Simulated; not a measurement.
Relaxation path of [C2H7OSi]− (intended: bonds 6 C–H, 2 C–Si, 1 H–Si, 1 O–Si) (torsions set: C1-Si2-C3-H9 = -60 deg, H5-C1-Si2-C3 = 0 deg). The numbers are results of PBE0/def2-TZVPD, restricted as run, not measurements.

```xyz
11

C     -1.4262    -0.5609     0.2128
Si    -0.0970     0.8357     0.1661
C      1.5173    -0.1112    -0.2776
O     -0.0298     1.7280     1.4146
H     -1.0285    -1.5504    -0.0072
H     -1.8798    -0.6084     1.2024
H     -2.2325    -0.3660    -0.4925
H     -0.4091     1.5304    -1.1374
H      1.7523    -0.8676     0.4711
H      2.3570     0.5825    -0.3071
H      1.4762    -0.6121    -1.2450
```
Charge -1, spin multiplicity 1.

Energy above the end point at the optimiser's evaluations (trial steps that it rejected included):

(evaluation, kcal/mol): (1, 2.18); (2, 1.51); (3, 1.30); (4, 2.85); (5, 1.12); (6, 0.98); (7, 0.98); (8, 0.21); (9, 0.43); (10, 0.07); (11, 0.05); (12, 0.01); (13, 0.00); (14, 0.00); (15, 0.00)

Distances along the way (Å):

```csv
evaluation,Si2–O4,Si2–H8,C1–Si2
1,1.54,1.51,1.93
3,1.57,1.54,1.93
6,1.57,1.54,1.92
9,1.57,1.55,1.91
12,1.56,1.54,1.91
15,1.56,1.54,1.91
```

Outcome: the intended bonds are there; minimum (Cs).
